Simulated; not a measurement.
Values are calculated unless marked as measured or tabulated.
Species: the erbium ion Er3+. Configuration: [Xe] 4f10.75 6p0.25 (fractional occupations, a model configuration). Code: a radial shooting solver on a logarithmic mesh with Libxc functionals. Model: scalar-relativistic Kohn-Sham, BP86, spin-polarised, spherical densities, point nucleus; open shells are filled with parallel spins first (spin-orbit coupling, left out, can overturn this in heavy ions).

Radial electron density D(r) = 4 pi r^2 rho(r):

```
   r/bohr * D(r) (the largest magnitude, 122, reaches the edge; | marks zero)
 0.003961 |                *
 0.005369 |                       *
 0.007276 |                               *
 0.009861 |                                     *
  0.01347 |                                        *
  0.01826 |                                       *
  0.02474 |                                    *
  0.03353 |                                      *
  0.04545 |                                               *
  0.06159 |                                                      *
  0.08348 |                                                *
    0.114 |                                         *
   0.1546 |                                               *
   0.2095 |                                            *
   0.2839 |                         *
   0.3847 |                       *
   0.5214 |                         *
   0.7123 |              *
   0.9654 |       *
    1.308 |    *
    1.773 | *
    2.403 *
    3.257 *
     4.45 *
     6.03 *
    8.173 *
```

D(r) has 4 maxima, at r = 0.0139, 0.0626, 0.174, 0.474 bohr, and minima at 0.0268, 0.114, 0.336 bohr, inside which lie 1.93, 11.10, 29.49 electrons.

The calculation behind this took 0.45 s (wall time) on one thread (processor not recorded).
